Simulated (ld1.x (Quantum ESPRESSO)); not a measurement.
PBEsol RRKJ dataset for phosphorus, non-relativistic all-electron reference.

phosphorus, norm-conserving RRKJ (Kleinman–Bylander form), made with ld1.x (Quantum ESPRESSO) 7.5 (PBEsol, non-relativistic). Core [He], reference 2s2 2p6 3s2 3p2 (charge +1). Waves: 2p (bound): rc 0.85 bohr; 3d channel at 0.3 Ry: rc 0.70 bohr; 2s (bound): rc 0.55 bohr. Local part: the s channel. Core correction: Bessel-smoothed model core, default radius (core density twice the valence density). rho0 = 0.001.

Occupied shells without a wave of their own: 3p, 3s. They enter only through the test configuration that unscreens the potential, and ld1.x also counts them in the model core charge.

All-electron outer shells of the reference configuration (PBEsol, non-relativistic, ld1.x):

```csv
shell,level (eV),outermost node (bohr),outermost maximum (bohr)
2s,-183.26,0.14,0.42
2p,-134.99,–,0.36
3s,-23.15,0.66,1.56
3p,-14.19,0.64,1.76
```

Question: Does the generator finish with these settings?

Answer: Yes, a potential is produced.

Question: Does the potential have ghost states?

Answer: No extra level below or beside the all-electron valence levels (p, d, s, f tested).

Question: Tests: 2s2 2p6 3s2 3p3; 2s2 2p6 3s2 3p1; 2s2 2p6 3s2 3p0; 2s2 2p6 3s2 3p2.5; 2s2 2p6 3s2 3p3.3; 2s2 2p5 3s2 3p3; 2s2 2p6 3s1 3p0. Which has the largest error in its energy relative to the reference configuration, and how large is it?

Answer: 2s2 2p6 3s1 3p0, with -962 meV (all-electron minus pseudo) on +100.63 eV.

ld1.x takes every shell without a wave as core, so the model core holds the 3p, 3s electrons as well and exchange and correlation see them twice. This cancels in the reference configuration, but the file is broken for other ones, and its errors say nothing about a proper core correction.

Run time: the calculation behind this took 1.6 s of wall time on one thread (processor not recorded).
